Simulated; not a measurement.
Basis-set extrapolation for CH6BNSi (PBE0-D4/def2-TZVP geometry, frozen core, the Gaussian-basis code of the program). Multiplicity 1, RHF reference.

```
                      def2-TZVPP   def2-QZVPP
                 HF  -409.403330  -409.417692
    MP2 correlation    -0.615917    -0.656794
CCSD(T) correlation    -0.682407      not run
```

Energies in hartree. Use E(X) = E(∞) + A·exp(−7.88·√X) for Hartree–Fock and E(X) = E(∞) + B·X^(−2.97) for correlation, with X = 3 and 4, and add CCSD(T) minus MP2 of the smaller set to the MP2 limit.

Question: What is the CCSD(T) energy at the basis-set limit?

Answer: HF limit: -409.417692 + (-0.014362) × 0.13774 = -409.41967. MP2 limit: -0.656794 + (-0.040877) × 0.74074 = -0.68707. Higher-order term: -0.682407 − (-0.615917) = -0.06649. Total: -410.17323 hartree, 229.7 kJ/mol below CCSD(T)/def2-TZVPP.

Wall times of runs on this molecule (10 atoms): PBE0-D4/def2-TZVPP single point, 2.8 s; PBE0-D4/def2-TZVP vibrational analysis, 1.9 min. They ran on 2 threads of AMD EPYC 7B13. The hosts were shared, and the program was a development build.
